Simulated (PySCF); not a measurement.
FGa (SMILES [F][Ga]), singlet, at a GFN2-xTB geometry (such geometries of metal compounds can be far from the true shape).

Input for PySCF:
```python
from pyscf import gto, scf, dft

mol = gto.Mole()
mol.atom = '''
    Ga   -0.000000   -0.000000   -0.404797
    F     0.000000    0.000000    1.394301
'''
mol.basis = '6-311g**'
mol.charge = 0
mol.spin = 0
mol.verbose = 4
mol.build()

mf = dft.RKS(mol)
mf.xc = 'b3lyp'
mf.kernel()
```

What does this run give for the HOMO-LUMO gap, dipole moment, number of basis functions, total energy, HOMO energy, Mulliken (on the basis functions themselves) charges in atom order?


| Item | Value |
|---|---|
| HOMO-LUMO gap | 6.03 eV |
| dipole moment | 2.27 D |
| number of basis functions | 62 |
| total energy | -2024.7963 Eh |
| HOMO energy | -7.67 eV |
| Mulliken (on the basis functions themselves) charges in atom order | Ga1 0.49, F2 -0.49 |
